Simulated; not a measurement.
Results at the PBE0-D4/def2-TZVP geometry: HOMO–LUMO gap (PBE0/def2-TZVPP) 5.75 eV; LUMO energy (PBE/def2-TZVPP) -1.44 eV; size of the dipole moment (ωB97M-V/def2-TZVPP) 1.91 D.

Each molecule was computed in one conformer, which needn't be the lowest.

**Question.** Which molecule gave them?
A. `SC[SiH2][SbH2]`
B. `[NH2][Al]([SiH3])[CH2][SiH3]`
C. `[GeH3][CH2]N1C=C1`
D. `[CH2]1[S][SnH2]1`

**Answer.** C. The others give `SC[SiH2][SbH2]`: 6.26, -1.16, 0.92; `[CH2]1[S][SnH2]1`: 5.58, -1.74, 2.68; `[NH2][Al]([SiH3])[CH2][SiH3]`: 6.39, -1.70, 1.13.

Wall time of a run on species here: PBE0-D4/def2-TZVP vibrational analysis, 2.8 min. It ran on 2 threads of Arm Neoverse N1. Shared host; development build.
